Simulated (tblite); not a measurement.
All values are computed: GFN2-xTB (tblite) harmonic vibrations without scaling, gas phase. The method is semi-empirical: single wavenumbers can be off by several per cent or more. Modes of hydrogen on phosphorus and silicon can be 10 to 20 % off. One conformer each. Thermal functions are those of the rigid rotor and harmonic oscillator, without mixing of conformers.

Problem. Order these by their heat capacity Cp at 298.15 K, highest first (J/(mol K)).
A. `C=C(F)[SiH]1[SiH2]O[SiH2]1`
B. `O[Si@H]1CCC[SiH2]1`
C. `C1[C@H]([C@@H]1C(F)=O)F`
D. `FC1=C[C@H](F)COC1`
E. `C1=C(C)CC(=CC1)C(=O)O`
F. `C=C[Si@@H](C)O[SiH3]`
G. `CC(=O)CP(P)C[SiH3]`

Solution. G (195.8), A (170.3), E (162.7), F (159.2), B (145.0), D (118.1), C (102.9).

```
                    SMILES  atoms  mass (u)  symmetry number  modes under 300 cm⁻¹  ZPE (kJ/mol)  S translation (J/(mol K))  S rotation  S vibration      S     Cp
        CC(=O)CP(P)C[SiH3]     20    166.01                1                    10         376.5                      172.6       126.3        161.7  460.7  195.8
C=C(F)[SiH]1[SiH2]O[SiH2]1     14    149.98                1                     5         206.0                      171.3       123.3        131.0  425.6  170.3
       CC1=CCC=C(C(=O)O)C1     20    138.07                1                     6         420.8                      170.3       124.4        121.7  416.3  162.7
      C=C[Si@@H](C)O[SiH3]     16    118.03                1                     8         301.2                      168.4       119.5        143.9  431.7  159.2
        O[Si@H]1CCC[SiH2]1     16    118.03                1                     6         317.8                      168.4       117.1         85.0  370.5  145.0
         FC1=C[C@H](F)COC1     14    120.04                1                     4         268.6                      168.6       118.3         61.6  348.5  118.1
     O=C(F)[C@@H]1C[C@H]1F     11    106.02                1                     3         193.1                      167.0       115.4         59.2  341.6  102.9
```

Entropies and Cp are for 298.15 K and 1 bar.

Time and hardware: 6 of the runs behind this (GFN2-xTB harmonic vibrations; inputs of 11 to 20 atoms) took 0.33 to 1.2 s of wall time each (median 0.53 s), on one thread of various Arm Neoverse processors. The hosts were shared with other jobs.
